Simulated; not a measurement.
Reactions of C3H9ClGeOSe (`C[O][Ge]([CH3])([Cl])[Se]C`).

Isolated molecules relaxed with PBE0-D4/def2-TZVP; ΔE leaves out vibrations. CCSD(T)/CBS adds triple-zeta CCSD(T) − MP2 to the extrapolated MP2 energy (def2 sets, frozen cores). This one scheme is used for every species, atoms too. Functionals use def2-TZVPP. B3LYP here is the variant with VWN-RPA as its local correlation; programs differ in this. Open shells (•) are unrestricted, without spin–orbit coupling. Spin–orbit coupling would lower the free atoms: a little for C, Cl, O; clearly for Ge, Se. Bonds to Ge, Se are less sure, by a few kJ/mol each and by 10 to 20 or more in all where they break to atoms, as the def2 sets lack core-valence functions. Scalar relativity is left out up to krypton. Each species was taken in one conformer, which may not be the lowest.

```csv
reaction,MP2/CBS(def2) (kcal/mol),CCSD/CBS(def2) (kcal/mol),ωB97X-V (kcal/mol),B3LYP-D4 (kcal/mol),CCSD(T)/CBS(def2) (kcal/mol)
`C[O][Ge]([CH3])([Cl])[Se]C` + NH₃ → `C[O][Ge]([CH3])([NH2])[Cl]` + `C[SeH]`,14.0,11.5,10.7,12.9,12.4
`C[O][Ge]([CH3])([Cl])[Se]C` + H–F → `C[Se][Ge]([CH3])([F])[Cl]` + CH₃OH,-1.9,-4.1,-6.0,-5.3,-3.2
`C[O][Ge]([CH3])([Cl])[Se]C` → `C[O][Ge][Cl]` + `C[Se]C`,39.5,35.3,36.6,30.3,35.9
`C[O][Ge]([CH3])([Cl])[Se]C` → 3 C• + Cl• + Ge• + 9 H• + O• + Se•,1405.3,1362.8,1384.4,1375.5,1384.5
`C[O][Ge]([CH3])([Cl])[Se]C` + H₂O → `C[O][Ge]([CH3])([OH])[Cl]` + `C[SeH]`,8.0,5.2,3.3,5.7,6.1
```

Largest T1 diagnostic: 0.015, for `C[O][Ge][Cl]`.

Wall-clock times of runs on species here (2 to 16 atoms): PBE0-D4/def2-TZVPP single point (11 runs), 0.15 to 13 s each on 2 to 4 threads, plus one NVIDIA H100 GPU for 4 of the runs; PBE0-D4/def2-TZVP vibrational analysis (8 runs), 0.8 s to 20 min each on 2 to 4 threads, plus one NVIDIA H100 GPU for one of the runs. The processor was AMD EPYC 7R13 (where recorded). Some hosts and some GPUs were shared, and the program was a development build.
